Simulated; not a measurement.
Input (RI-MP2/def2-TZVPPD):
A basis named .json is the Basis Set Exchange file of that set.

Input:
```yaml
crystal:
  periodic: [false, false, false]
  atoms:
    - {symbol: F, position_ang: [-0.76259456, 1.64911822, -0.49284179]}
    - {symbol: C, position_ang: [-0.68044371, 0.76889691, 0.52664285]}
    - {symbol: Cl, position_ang: [-2.01199820, -0.57034222, 0.01137395]}
    - {symbol: Br, position_ang: [1.28999951, -0.27884651, 0.03092463]}
basis:
  gaussian:
    orbitals: def2-TZVPPD.json
    fitting: {mean_field: def2-universal-jkfit, correlation: def2-TZVPPD-RIFIT.json}
total_charge: -1
magnetization: {spin_polarized: false}
correlation: {method: mp2, electrons: outside_noble_gas}
```

Output:

```
Functional definition: HF
integrals: 0.16 GiB planned
546 factors; integrals over basis functions are off by at most 1.6e0 eV
498 factors; integrals over basis functions are off by at most 1.2e2 eV
mean field: 0.69 GiB planned
mean field evaluation 1: about -86237.0773 eV, gradient 3.2e1 eV
mean field evaluation 2: about -86238.6693 eV, gradient 2.4e1 eV
mean field evaluation 4: about -86240.0426 eV, gradient 1.6e0 eV
mean field evaluation 8: about -86240.0686 eV, gradient 4.3e-4 eV
mean field -86240.06858836 eV, -3169.2640650042 hartree, gradient 1.1e-6 eV, S^2 0.000000; 0 other end points of the search recorded, 0 dependent functions left out
21 core orbitals not correlated
reference -86240.06858836 eV, -3169.2640650042 hartree; 13, 13 occupied and 151, 151 virtual orbitals, 498 factors
second order -21.08681460 eV of doubles, -0.00000000 eV of singles
Total energy: -86261.15540296 eV, -3170.0389911476 hartree
```

It need not be the lowest isomer of its formula. Whether it binds its extra electron was not tested at this geometry.
